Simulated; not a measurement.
All-electron atom: Th III in [Rn] 5f1 6d1. All-electron calculation, scalar-relativistic Kohn-Sham, PBE, spin-unpolarised, spherical densities, finite nucleus; Fermi nuclear charge, rms radius 5.7848 fm. Program: a radial shooting solver on a logarithmic mesh with Libxc functionals.

Normalised radial functions P(r) = r R(r), r in bohr:

```
   r/bohr * 5p (the largest magnitude, 1.33, reaches the edge; | marks zero)
 0.002247                             *
 0.003046                             |*
 0.004161                             |*
 0.005684                             |*
 0.007703                             | *
  0.01052                             |  *
  0.01438                             |    *
  0.01949                             |      *
  0.02662                             |       *
  0.03637                             |      *
  0.04929                             |   *
  0.06733                           * |
  0.09126                    *        |
   0.1247                   *         |
   0.1703                            *|
   0.2308                             |           *
   0.3153                             |              *
   0.4308                           * |
   0.5839       *                     |
   0.7977  *                          |
     1.09             *               |
    1.477                       *     |
    2.018                            *|
    2.734                             *
    3.736                             *
    5.103                             *
    6.917                             *
    9.449                             *
```

5p: eigenvalue -199.00 eV, 3 radial nodes at r = 0.0614, 0.176, 0.419 bohr, <r> = 0.786 bohr, 90 % of the charge inside 1.12 bohr.

Timing: the calculation behind this took 0.13 s of wall time on one thread (processor not recorded).
